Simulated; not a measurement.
Reactions of CH$_{8}$AlBOSi, SMILES `BCO[SiH2][AlH2]`.

Calculated with an electronic-structure code (gas phase, PBE0-D4/def2-TZVP geometries, no zero-point term in ΔE). CCSD(T)/CBS is the MP2 limit (def2-TZVPP, def2-QZVPP) plus CCSD(T) − MP2 in def2-TZVPP, frozen cores. This one scheme is used for every species. DFT in def2-TZVPP. For Br outer-core shells are correlated without core-valence functions, which leaves a few kJ/mol of doubt a bond. Scalar relativity is left out up to krypton. Each species was taken in one conformer, which may not be the lowest. Close contacts that the SMILES don't draw, and that count in the energies: H···Al 2.01 Å in `B[CH](B)[AlH2]`.

| reaction | B2PLYP (eV) | CCSD(T)/CBS(def2) (eV) |
| --- | --- | --- |
| `BCO[SiH2][AlH2]` + `CCCS` → `CCC[S][AlH2]` + `BCO[SiH3]` | -1.38 | -1.36 |
| `BCO[SiH2][AlH2]` + CH₃OH → `C[O][AlH2]` + `BCO[SiH3]` | -1.68 | -1.57 |
| `BCO[SiH2][AlH2]` + `CC(C)N` → `CC(C)[NH][AlH2]` + `BCO[SiH3]` | -1.23 | -1.16 |
| `BCO[SiH2][AlH2]` + `OC[SiH](F)F` → `BOC[SiH](F)F` + `CO[SiH2][AlH2]` | -1.68 | -1.62 |
| `BCO[SiH2][AlH2]` + `BCB` → `B[CH](B)[AlH2]` + `BCO[SiH3]` | -0.91 | -0.96 |
| `BCO[SiH2][AlH2]` + CH₃NH₂ → `BCCN` + `O[SiH2][AlH2]` | -0.63 | -0.67 |
| `BCO[SiH2][AlH2]` + `OC[SiH2]Br` → `BOC[SiH2]Br` + `CO[SiH2][AlH2]` | -1.65 | -1.60 |

Largest T1 diagnostic: 0.014, for `B[CH](B)[AlH2]`.

Wall-clock times of runs on species here (6 to 15 atoms): PBE0-D4/def2-TZVPP single point (18 runs), 0.9 to 4.9 s each; CCSD(T)/def2-TZVPP single point (18 runs), 6.5 s to 17 min each. They ran on 2 to 4 threads of various AMD EPYC, Arm Neoverse and Intel Xeon processors (where recorded). Some hosts were shared with other jobs. The program was a development build.
